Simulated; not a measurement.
Results of a calculation; reference values are marked as such.
All-electron atom: neutral lutetium in [Xe] 4f14 6s2 6p1 (not the ground configuration). Code: a radial shooting solver on a logarithmic mesh with Libxc functionals. Model: Dirac Kohn-Sham, BP86, spin-unpolarised, spherical densities, finite nucleus; open shells fill j = l - 1/2 first; Fermi nuclear charge, rms radius 5.37 fm.

Normalised radial functions P(r) = r R(r) (large component), r in bohr:

r,5p3/2,5d3/2
0.00344,0.0084,0.0001
0.005515,0.0194,0.0004
0.008913,0.0432,0.0014
0.01429,0.0881,0.0045
0.02291,0.1576,0.0139
0.03702,0.2229,0.0396
0.05936,0.1802,0.0934
0.09592,-0.0792,0.1631
0.1538,-0.3235,0.1484
0.2465,-0.0062,-0.0624
0.3984,0.4847,-0.2685
0.6388,-0.0546,-0.0525
1.032,-0.8946,0.4259
1.655,-0.7784,0.6607
2.653,-0.2505,0.5432
4.288,-0.0258,0.2796
6.874,-0.0005,0.0777
11.02,0.0000,0.0083

5p3/2: eigenvalue -32.570 eV, 3 radial nodes at r = 0.0855, 0.248, 0.622 bohr, <r> = 1.42 bohr, 90 % of the charge inside 2.09 bohr. 5d3/2 (empty): eigenvalue -3.911 eV, 2 radial nodes at r = 0.221, 0.675 bohr, <r> = 2.48 bohr, 90 % of the charge inside 4.06 bohr.

The run behind this took 0.25 s on one thread (processor not recorded).
